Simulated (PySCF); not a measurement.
Atoms are numbered as in `[CH3:1][C:2]#[C:3][GeH2:4][CH2:5][GeH3:6]`. Hydrogens are named by the atom that carries them.

Geometry: PBE0-D3(BJ)/def2-SVP; GIAO shifts from PySCF 2.14.0 with density-fitted response routines, gas phase, non-relativistic, averaged over equivalent atoms.

At PBE0/pcSseg-1 (200 basis functions, 35 s wall time on 1 thread of an Arm Neoverse V1, shared host):
| atoms | δ (ppm) |
| --- | --- |
| C2 | 113.1 |
| C3 | 81.0 |
| C1 | 5.8 |
| C5 | -9.7 |
| Ge4 | -172.7 |
| Ge6 | -216.2 |
| H(Ge4) | 4.46 |
| H(Ge6) | 4.00 |
| H(C1) | 1.92 |
| H(C5) | -0.03 |

Referencing at the same level of theory: 13C (σ = 184.41 ppm) and 1H (σ = 31.27 ppm) against TMS; 73Ge (σ = 1330.28 ppm) against GeMe4.

What do these become at CAM-B3LYP/pcSseg-1?

Results:


```csv
atoms,δ at CAM-B3LYP/pcSseg-1,change
C2,114.4,+1.3
C3,81.9,+0.9
C1,4.4,-1.4
C5,-9.8,-0.1
Ge4,-177.0,-4.3
Ge6,-222.0,-5.8
H(Ge4),4.38,-0.08
H(Ge6),3.96,-0.04
H(C1),1.85,-0.07
H(C5),-0.10,-0.07
```

Chemical shifts δ = σref − σ; 13C (182.45 ppm), 1H (31.33 ppm) against TMS; GeMe4 for 73Ge (1314.39 ppm), all at this level.

The largest change is at Ge6 (germanium bonded to C, 3 H). Cost: 200 basis functions, 45 s wall time on 1 thread of an Arm Neoverse V1, shared host. The order of the carbon signals is the same at both levels.

Relativistic effects, spin–orbit coupling among them, are left out; they matter for Ge and for the light atoms bonded to it.
